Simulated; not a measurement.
All-electron atom: Pa0.625+ in [Hg] 5f2 6p(1/2: 2, 3/2: 3.375) 6d1 7s2 (fractional occupations, a model configuration). Method: Dirac Kohn-Sham, PBE, spin-unpolarised, spherical densities, point nucleus; open shells fill j = l - 1/2 first; computed with a radial shooting solver on a logarithmic mesh with Libxc functionals.

Radial electron density D(r) = 4 pi r^2 rho(r):

r (bohr),D(r) (e/bohr)
0.0005524,9.827
0.0006483,12.26
0.0007607,15.25
0.0008927,18.91
0.001039,23.10
0.00122,28.38
0.001431,34.67
0.00168,42.07
0.001971,50.64
0.002313,60.41
0.002693,70.71
0.00316,82.44
0.003708,94.74
0.004352,107.0
0.005107,118.6
0.005993,128.6
0.006976,135.6
0.008187,139.8
0.009608,140.1
0.01127,136.9
0.01323,131.3
0.01553,125.7
0.01822,123.0
0.02121,125.7
0.02489,135.1
0.02921,149.9
0.03428,165.3
0.04023,174.9
0.04721,173.5
0.05496,162.5
0.06449,148.0
0.07568,141.4
0.08881,148.8
0.1042,163.7
0.1223,169.8
0.1424,156.5
0.1671,128.2
0.1961,106.4
0.2301,106.2
0.27,118.4
0.3169,119.8
0.3689,101.1
0.4329,71.38
0.508,49.20
0.5962,40.15
0.6996,36.61
0.821,30.93
0.9635,22.95
1.122,16.38
1.316,11.98
1.545,9.150
1.813,6.697
2.127,4.473
2.496,2.829
2.906,1.885
3.41,1.304
4.002,0.8808
4.696,0.5179
5.511,0.2469
6.468,0.09221
7.529,0.02775
8.836,0.005627
10.37,0.0007743

D(r) has 4 maxima, at r = 0.00901, 0.0429, 0.119, 0.297 bohr, and minima at 0.0184, 0.0757, 0.212 bohr, inside which lie 2.07, 10.94, 30.17 electrons.

The run behind this needed 0.31 s of wall time on one thread (processor not recorded).
